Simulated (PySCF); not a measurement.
# Lr⁹¹⁺: ionisation energy

Lr⁹¹⁺ [Ne] 3s2 (1S) → Lr⁹²⁺ [Ne] 3s1 (2S), as a difference of total energies. Calculation: PySCF 2.14, in an uncontracted even-tempered set (16 s from 38 bohr⁻², ratio 2.5; 13 p from 49 bohr⁻², ratio 2.5; 4 d from 180 bohr⁻², ratio 2.7; 4 f from 260 bohr⁻², ratio 2.7); scalar relativity by spin-free X2C-1e. Correlated levels: outer shells: 1s2 frozen; virtual orbitals above 40 to 60 times the deepest correlated orbital energy dropped. The calculations carry no spin-orbit coupling.

```csv
method,ionisation energy (eV)
UHF,16062.2
MP2 (outer shells),16065.1
SCS-MP2 (outer shells),16065.3
CCSD (outer shells),16065.2
CCSD(T) (outer shells),16065.2
```

How much does correlation contribute at CCSD(T) (outer shells)?

16065.2 − (16062.2) = 3.0 eV, measured against UHF.

Breit and QED terms and the two-electron picture change are absent.

For comparison: 16000 ± 300 eV (theoretical estimate listed by NIST; NIST Atomic Spectra Database, ionization energies).
